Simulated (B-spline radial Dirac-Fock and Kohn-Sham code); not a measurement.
# Core-hole lifetimes of Th⁴⁺

System: Th⁴⁺ in the configuration [Xe] 4f14 5d10 6s2 6p6, inside a Watson sphere of charge -4 and radius 2.2 Å (a model of the Madelung potential; inside it an electron's potential energy is raised by 26.2 eV).

The computed values come from a radial atomic solver: independent-particle radiative and Coulomb Auger rates from relativistic LDA hole-state orbitals, with Dirac-Fock energies.

Partial widths are in eV. Coster-Kronig decay leaves a hole in the same principal shell; its rates are the weakest part of the model, often 1.5 to 2.5 times too large and more for N holes. Holes without an open Auger channel, or with an unreliable SCF state, are not listed.

| hole | radiative | Auger | Coster-Kronig | total | fluorescence yield | lifetime (fs) |
| --- | --- | --- | --- | --- | --- | --- |
| K | 83.2 | 1.98 | 0 | 85.2 | 0.977 | 0.00773 |
| L1 | 2.20 | 2.21 | 11.2 | 15.6 | 0.141 | 0.0422 |
| L2 | 3.79 | 3.09 | 0.842 | 7.73 | 0.491 | 0.0852 |
| L3 | 3.22 | 4.48 | 0 | 7.70 | 0.419 | 0.0854 |
| M1 | 0.101 | 1.58 | 17.8 | 19.4 | 0.00520 | 0.0339 |
| M2 | 0.110 | 1.69 | 12.6 | 14.4 | 0.00764 | 0.0456 |
| M3 | 0.122 | 2.31 | 7.99 | 10.4 | 0.0117 | 0.0632 |
| M4 | 0.154 | 3.12 | 0.225 | 3.50 | 0.0438 | 0.188 |
| M5 | 0.143 | 3.33 | 0 | 3.47 | 0.0411 | 0.189 |
| N1 | 0.00553 | 0.389 | 13.7 | 14.1 | 0.000392 | 0.0467 |
| N2 | 0.00701 | 0.424 | 12.9 | 13.3 | 0.000527 | 0.0495 |
| N3 | 0.00497 | 0.478 | 9.09 | 9.58 | 0.000519 | 0.0687 |
| N4 | 0.00353 | 0.582 | 5.42 | 6.01 | 0.000588 | 0.110 |
| N5 | 0.00276 | 0.666 | 5.93 | 6.59 | 0.000418 | 0.0998 |
| N6 | 9.49e-05 | 0.113 | 0 | 0.113 | ? | ? |
| N7 | 8.68e-05 | 0.130 | 0 | 0.130 | 0.000667 | 5.06 |

**Question.** What are the fluorescence yield and the lifetime of the N6 hole?

**Answer.** The yield is the radiative width over the total, 0.000840, and the lifetime is ħ/Γ = 5.82 fs.
